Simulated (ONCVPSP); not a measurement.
Rn (Z = 86): ONCV pseudisation with PBE, scalar-relativistic reference atom.

ONCVPSP 4.0.1 input, shortened (lines: element, Z, core and valence counts, functional; n l f; lmax; l rc ep ncon nbas qcut; lloc lpopt rc5 dvloc0; l nproj debl; icmod fcfact rcfact), PBE, scalar-relativistic:

```
  Rn 86.00   11    4        4      upf
    1    0    2.00
    2    0    2.00
    2    1    6.00
    3    0    2.00
    3    1    6.00
    3    2   10.00
    4    0    2.00
    4    1    6.00
    4    2   10.00
    4    3   14.00
    5    0    2.00
    5    1    6.00
    5    2   10.00
    6    0    2.00
    6    1    6.00
    2
    0    1.60    0.00    4    7    4.20
    1    1.35    0.00    4    8   10.10
    2    1.10    0.00    5    9    7.30
    4    1    0.90    6.00
    0    2    3.40
    1    2    0.80
    2    2    3.80
    2    0.35    0.95
```

All-electron outer shells of the reference configuration (PBE, scalar-relativistic, ld1.x):

```
shell  level (eV)  outermost node (bohr)  outermost maximum (bohr)
   4f     -216.66                      –                      0.32
   5s     -201.65                   0.42                      0.72
   5p     -127.78                   0.45                      0.81
   5d      -46.27                   0.48                      0.94
   6s      -21.88                   0.90                      1.64
   6p       -7.71                   1.04                      2.06
```

Q: Does this generation succeed?

A: No. ONCVPSP 4.0.1 stopped with "ERROR pspot: first pseudo wave function has node, program will stop": the optimised pseudo-wave of the first projector has a node, so the radial equation cannot be inverted for a potential. It happened in the s channel.

Run time: the ONCVPSP run behind this lasted 0.21 s of wall time on one thread (processor not recorded).
